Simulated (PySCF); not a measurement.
Species: C3H6F2O2Si.
SMILES: `O=C(CC(F)F)O[SiH3]`

Torsions of this conformer, `[O:1]=[C:2]([CH2:3][CH:4]([F:5])[F:6])[O:7][SiH3:8]`: O1–C2–C3–C4 -26°, C2–C3–C4–F5 -72°, O1–C2–O7–Si8 0°.

The closed-shell ground state was solved at several levels (PySCF, density fitting, gas phase, non-relativistic). Isolated species at its PBE0-D3(BJ)/def2-SVP geometry (one conformer only).

```csv
level,basis functions,HOMO (eV),LUMO (eV),gap (eV),dipole (D)
CAM-B3LYP/def2-SVPD,224,-10.28,0.57,10.85,2.64
CAM-B3LYP/pcSseg-1,173,-10.18,0.78,10.96,2.55
```

(1) What might PBE0/pcSseg-1 (173 basis functions) give for the same quantities?

(2) Over all these levels, which gives the widest orbital gap and which the narrowest?

(3) How far do the dipole and the HOMO energy spread over the levels?

## Answers

(1) HOMO -8.71 eV, LUMO -0.43 eV, gap 8.28 eV, dipole 2.51 D.

(2) CAM-B3LYP/pcSseg-1 (range-separated hybrid) has the widest, 10.96 eV, and PBE0/pcSseg-1 (global hybrid, 25 % exact exchange) the narrowest, 8.28 eV. The two share the basis. From the narrowest to the widest the HOMO moves by -1.47 eV and the LUMO by +1.21 eV.

(3) The dipole runs from 2.51 to 2.64 D (mean 2.57 D) and the HOMO from -10.28 to -8.71 eV.

Wall-clock times with 14 atoms in the input: PBE0/pcSseg-1 NMR shielding, 69 s; CAM-B3LYP/pcSseg-1 NMR shielding, 72 s; TDDFT CAM-B3LYP/def2-SVPD, 11 min. They ran on one thread of Intel Xeon at 2.5 GHz. This isn't a like-for-like benchmark. The hosts were shared with other jobs, which can slow a run.
